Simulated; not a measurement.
```yaml
crystal:
  periodic: [false, false, false]
  atoms:
    - {symbol: Co, position_ang: [-0.048647, -0.001203, -0.656802]}
    - {symbol: C, position_ang: [1.046441, 0.033826, 0.890910]}
    - {symbol: Br, position_ang: [2.772195, 0.083408, 0.979767]}
    - {symbol: C, position_ang: [0.261147, 1.094458, 0.913496]}
    - {symbol: C, position_ang: [-0.959190, 0.637550, 0.889849]}
    - {symbol: C, position_ang: [-0.919911, -0.695882, 0.895332]}
    - {symbol: C, position_ang: [0.324631, -1.074688, 0.914363]}
    - {symbol: H, position_ang: [0.561050, 2.049682, 0.930785]}
    - {symbol: H, position_ang: [-1.793777, 1.193678, 0.871638]}
    - {symbol: H, position_ang: [-1.719317, -1.301359, 0.879864]}
    - {symbol: H, position_ang: [0.683984, -2.009290, 0.929855]}
    - {symbol: C, position_ang: [1.100670, -0.019717, -1.752281]}
    - {symbol: O, position_ang: [1.876764, -0.031485, -2.476148]}
    - {symbol: C, position_ang: [-1.205752, 0.014788, -1.741642]}
    - {symbol: O, position_ang: [-1.980280, 0.026234, -2.468986]}
basis:
  gaussian: {orbitals: aug-cc-pVDZ}
hamiltonian: {xc: {name: PBE0}}
```

```sh
$ dft run in.yaml --threads 2 --pin off --events-out ev --progress --plain --max-ram 32768MiB --backend cuda --devices 0, --max-vram 18GiB
```

Shortened log:

```
Functional definition: PBE0
3356 factors; their error is unknown
mean field evaluation 1: about -119026.3833 eV, gradient 1.4e2 eV
mean field evaluation 2: about -118173.7492 eV, gradient 5.5e2 eV
mean field evaluation 4: about -119054.5478 eV, gradient 7.2e1 eV
mean field evaluation 8: about -119061.5257 eV, gradient 2.5e0 eV
mean field evaluation 16: about -119061.9158 eV, gradient 2.0e-2 eV
mean field -119061.91583144 eV, -4375.4447037404 hartree, gradient 5.5e-5 eV, S^2 0.000000; 0 other end points of the search recorded, 0 dependent functions left out
reference -119061.91591290 eV, -4375.4447067341 hartree; 62, 62 occupied and 276, 276 virtual orbitals, 3356 factors
Total energy: -119061.91591290 eV, -4375.4447067341 hartree
```

It took 8 s on 2 threads of AMD EPYC 7R13 on a shared host and a share (18 GiB) of an NVIDIA H100 80GB HBM3, peak host memory 0.97 GiB.

The restricted singlet is unstable towards broken spin symmetry in Hartree–Fock (as tested in another run); at RKS PBE0/aug-cc-pVDZ this wasn't settled.
